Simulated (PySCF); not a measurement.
# `C[Si@@]1(F)CC[Si@H](F)[P]1` (C3H8F2PSi2•): removing and adding an electron

System: `C[Si@@]1(F)CC[Si@H](F)[P]1` (C3H8F2PSi2•, doublet). Optimised structure (Å), atoms numbered from 1:
```
C    -2.6871    0.1418    0.0752
Si   -0.9554   -0.5090   -0.3326
F    -1.1219   -1.3468   -1.7215
C     0.3438    0.8543   -0.6858
C     1.7564    0.3377   -0.4158
Si    1.8004   -0.6690    1.2045
F     3.1016   -1.6282    1.1746
P    -0.0720   -1.8788    1.2107
H    -3.0761    0.7332   -0.7469
H    -2.6914    0.7587    0.9669
H    -3.3671   -0.6870    0.2407
H     0.1484    1.7143   -0.0429
H     0.2588    1.2048   -1.7149
H     2.4672    1.1641   -0.3955
H     2.0622   -0.3168   -1.2354
H     2.0169    0.1446    2.3958
```

These are calculated values, CAM-B3LYP-D3(BJ)/ma-def2-SVP in PySCF (grid level 2) at geometries from GFN2-xTB. Zero-point and thermal terms (298.15 K, 1 bar) come from unscaled GFN2-xTB harmonic frequencies, with soft modes damped to free rotors in the entropy.

Frontier levels of the parent: HOMO -8.84 eV, LUMO -3.03 eV.

Vertical ionisation energy to the singlet cation: 9.60 eV. This state was not relaxed.

Vertical ionisation energy to the triplet cation: 9.69 eV. This state was not relaxed.

Reduction to the singlet anion:
| Property | Result |
| --- | --- |
| Vertical electron affinity (electronic) | 2.43 eV |
| Adiabatic electron affinity (with zero-point energy) | 2.66 eV |
| Adiabatic, electronic part | 2.66 eV |
| Vertical gap at the product's structure | 3.11 eV |
| Largest changes of atomic charge | P8 -0.50, Si2 -0.08 |
| Potential in acetonitrile | 4.49 V absolute (solvation -24 → -203 kJ/mol) |
| Potential in water | 4.52 V absolute (solvation -24 → -206 kJ/mol) |

Vertical electron affinity to the triplet anion: -0.70 eV. This state was not relaxed. The value is negative, so the extra electron is not bound, and the number hangs on the basis.

Solvents are IEF-PCM continua (electrostatics only, gas-phase structures); absolute potentials refer to an electron at rest in vacuum.

Note: ma-def2-SVP is a small basis, whose errors can reach tens of kJ/mol.

Hardware: 1 thread of Intel Xeon @ 2.70GHz, shared with other jobs. Command: `OMP_NUM_THREADS=1 python redox_run.py task.json out`. Structures, frequencies and single points: 10 min.
